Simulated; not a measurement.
All-electron atom: Cl IV in [Ne] 3s1.75 3p2 4p0.25 (fractional occupations, a model configuration). Calculated with a radial shooting solver on a logarithmic mesh with Libxc functionals: non-relativistic Kohn-Sham, r2SCAN, spin-unpolarised, spherical densities, point nucleus; meta-GGA in the generalised Kohn-Sham scheme.

X-ray form factor f0, the Fourier transform of the density (f0(0) = 14):

sin(theta)/lambda (1/angstrom)  f0 (electrons)
0.05                                    13.737
0.1                                     13.068
0.15                                    12.209
0.2                                     11.300
0.25                                    10.413
0.3                                      9.601
0.4                                      8.295
0.5                                      7.348
0.6                                      6.579
0.8                                      5.195
1                                        3.980
1.25                                     2.850
1.5                                      2.145
2                                        1.495

The calculation behind this took 0.06 s of wall time on one thread (processor not recorded).
